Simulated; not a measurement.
The numbers below are computed, except where a source is named.
Kinetic energies: the exact non-interacting value of the Kohn-Sham orbitals and orbital-free approximations, as 100 (|E| - |E exact|)/|E exact|, negative where the magnitude is too small. Species: Rf2+ [Rn] 5f14 7s2; He [He]; Se4+ [Ar] 3d10 4s2; Hs2+ [Rn] 5f14 6d5 7s1. Code: a radial shooting solver on a logarithmic mesh with Libxc functionals. Model: non-relativistic Kohn-Sham, exchange-only B88, spin-polarised, spherical densities, point nucleus. Every spin shell is full or empty, so the densities are truly spherical. Functionals are evaluated on that one density, not self-consistently.

| functional | Rf2+ | He | Se4+ | Hs2+ |
|---|---|---|---|---|
| exact (hartree) | 34336.1 | 2.86338 | 2396.24 | 37553.5 |
| Thomas-Fermi | -4.23 | -11.44 | -6.03 | -4.18 |
| von Weizsacker | -67.60 | 0.00 | -52.60 | -68.01 |
| TF + vW | +28.17 | +88.56 | +41.36 | +27.81 |
| TF + vW/9 | -0.63 | -0.33 | -0.77 | -0.62 |
| TF + vW/5 | +2.25 | +8.56 | +3.45 | +2.22 |
| revAPBEK | +0.18 | +0.20 | +0.30 | +0.17 |
| Perdew 92 | -0.62 | -0.31 | -0.76 | -0.62 |
| Pearson | -0.76 | -5.09 | -1.14 | -0.74 |
| LKT | +14.43 | +58.61 | +22.35 | +14.23 |
| PG1 | +11.22 | +50.90 | +17.68 | +11.06 |
| DePristo-Kress | -0.19 | -0.61 | -0.11 | -0.19 |

Timing: 4 timed runs behind this needed 0.07 to 0.38 s of wall time each, on one thread of Intel Xeon Platinum 8488C. The hosts were shared with other jobs.
